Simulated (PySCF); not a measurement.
H5OSi2, SMILES [SiH3]O[SiH2] (connectivity only; charge and spin as stated), charge +1, multiplicity 1. Heavy atoms are numbered as in [SiH2:1][O:2][SiH3:3]. Hydrogens are named by the atom that carries them.

Coordinates come from a PBE-D3(BJ)/def2-TZVP optimisation. The spin state was assumed, not searched. The isomer is the one that the SMILES or the coordinates give; other isomers of the formula were not compared.

Method: CAM-B3LYP/def2-TZVPD in PySCF.

Mulliken values depend strongly on the basis, most of all with diffuse functions as here. ESP charges are fitted to the potential on shells at 1.4 to 2.0 van der Waals radii. Atomic charges (e), one atom of each kind:

```json
[
 {"atom": "Si1 (SiH2)", "meta-Löwdin": "1.19", "IAO": "1.29", "ESP fit": "1.04", "Mulliken": "0.38"},
 {"atom": "O2", "meta-Löwdin": "-0.74", "IAO": "-0.80", "ESP fit": "-0.47", "Mulliken": "0.20"},
 {"atom": "Si3 (SiH3)", "meta-Löwdin": "0.78", "IAO": "0.89", "ESP fit": "0.51", "Mulliken": "0.26"},
 {"atom": "H on Si1", "meta-Löwdin": "-0.02", "IAO": "-0.05", "ESP fit": "-0.02", "Mulliken": "0.09"},
 {"atom": "H on Si3", "meta-Löwdin": "-0.06", "IAO": "-0.09", "ESP fit": "-0.01", "Mulliken": "0.00"}
]
```
